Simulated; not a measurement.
Program: an electronic-structure code.

The input (input.yaml):

```yaml
crystal:
  lattice:
    - [5.48, 0.0, 0.0]
    - [2.74, 4.745819, 0.0]
    - [0.0, 0.0, 16.32646]
  atoms:
    - { symbol: Os, position: [0.0, 0.0, 0.0612503] }
    - { symbol: Os, position: [0.5, 0.0, 0.0612503] }
    - { symbol: Os, position: [0.0, 0.5, 0.0612503] }
    - { symbol: Os, position: [0.5, 0.5, 0.0612503] }
    - { symbol: Os, position: [-0.16660092, 0.33334712, 0.19021664] }
    - { symbol: Os, position: [0.33323575, 0.33326893, 0.18946043] }
    - { symbol: Os, position: [-0.16677477, 0.83321302, 0.1897546] }
    - { symbol: Os, position: [0.33334933, 0.8333931, 0.19021821] }
    - { symbol: Os, position: [-0.00117275, -0.00108674, 0.31849346] }
    - { symbol: Os, position: [0.50174136, 0.00032162, 0.31847646] }
    - { symbol: Os, position: [0.00026341, 0.50170069, 0.31845906] }
    - { symbol: Os, position: [0.4988107, 0.49870785, 0.31887809] }
    - { symbol: F, position: [0.54104003, 0.54332521, 0.49380403] }
    - { symbol: H, position: [0.62990761, 0.63278292, 0.4676613] }
basis:
  ecutwfc: 420.0
kpoints:
  mp_grid: { grid: [4, 4, 1] }
hamiltonian:
  xc: pbe
scf:
  occupations: { method: gaussian, width: 0.15 }
  lower_state_search: "off"
  max_iter: 65
neb:
  images: 5
  f_tol: 0.05
  initial_path: idpp
  max_iterations: 8
  optimiser: quickmin
  constraints: [{ sites: [0, 1, 2, 3] }]
  final_atoms:
    - { symbol: Os, position: [0.0, 0.0, 0.06125026] }
    - { symbol: Os, position: [0.49999999, -1.0e-08, 0.06125026] }
    - { symbol: Os, position: [-2.0e-08, 0.50000001, 0.06125026] }
    - { symbol: Os, position: [0.49999998, 0.50000001, 0.06125026] }
    - { symbol: Os, position: [-0.16602025, 0.33230235, 0.18963197] }
    - { symbol: Os, position: [0.33279903, 0.33360048, 0.19381095] }
    - { symbol: Os, position: [-0.16602026, 0.83371791, 0.18963197] }
    - { symbol: Os, position: [0.33298301, 0.83350849, 0.18713364] }
    - { symbol: Os, position: [0.00448097, -0.00224049, 0.31879538] }
    - { symbol: Os, position: [0.49971776, -0.0081728, 0.31938373] }
    - { symbol: Os, position: [-0.00812028, 0.50406014, 0.31846983] }
    - { symbol: Os, position: [0.49971775, 0.50845504, 0.31938373] }
    - { symbol: F, position: [0.66389758, 0.6680512, 0.42766371] }
    - { symbol: H, position: [0.66690284, 0.16654857, 0.3803646] }
  order_check: true
```

Launched with:

```bash
$ dft run input.yaml --threads 4 --pin off --max-ram 10240MiB --backend cpu --events-out ev --progress --plain --runs-dir out
```

**Question.** What happens when this is run?

**Answer.** The program refused the input.

```
Error: YAML parse error: error: line 36 column 14: unknown variant `quickmin`, expected one of quadratic_models, fire, lbfgs
  --> <input>:36:14
   |
34 |   initial_path: idpp
35 |   max_iterations: 8
36 |   optimiser: quickmin
   |              ^ unknown variant `quickmin`, expected one of quadratic_models, fire, lbfgs
37 |   constraints: [{ sites: [0, 1, 2, 3] }]
38 |   final_atoms:
```

Run time: the PBE path search behind this (14 atoms in its input) lasted 0.02 s of wall time on 4 threads of Arm Neoverse V2. The host was shared, and the program was a development build.
